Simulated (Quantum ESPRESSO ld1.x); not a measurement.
Pa LXII, configuration [Ar] 3d10 4s2.

All-electron calculation, Dirac Kohn-Sham, LDA (Slater exchange, Hedin-Lundqvist correlation), spin-unpolarised, spherical densities, point nucleus. Program: ld1.x of Quantum ESPRESSO 7.5.

Energy parts (eV):
total: -656246
kinetic: 816334
electron-nucleus: -1568821
Hartree: 104628
exchange-correlation: -8387

Orbitals (lengths in bohr, moments of r in powers of bohr):
orbital  occ.  eigenvalue (eV)      <r>  small-component weight
1s1/2       2          -116487  0.01387                1.24e-01
2s1/2       2         -24661.4  0.05735                2.93e-02
2p1/2       2         -23926.9  0.04650                2.94e-02
2p3/2       4         -20283.9  0.05653                2.50e-02
3s1/2       2         -8767.42   0.1468                1.04e-02
3p1/2       2         -8445.57   0.1377                1.04e-02
3p3/2       4         -7569.80   0.1545                9.14e-03
3d3/2       4         -7077.82   0.1328                8.97e-03
3d5/2       6         -6895.56   0.1378                8.66e-03
4s1/2       2         -4355.74   0.2892                4.86e-03
4p1/2       0         -4214.82   0.2835                4.78e-03
4p3/2       0         -3905.28   0.3069                4.39e-03
4d3/2       0         -3697.35   0.2916                4.22e-03
4d5/2       0         -3631.83   0.2979                4.13e-03
4f5/2       0         -3405.96   0.2670                3.78e-03
4f7/2       0         -3384.56   0.2698                3.74e-03
5s1/2       0         -2599.44   0.4807                2.82e-03

The highest occupied level is 4s1/2 at -4355.7 eV. Summed over all electrons, <r^2> = 0.6376 bohr^2, which gives a Langevin (diamagnetic) susceptibility term of -0.505 x 10^-6 cm^3/mol.

The calculation behind this took 0.68 s of wall time on one thread (processor not recorded).
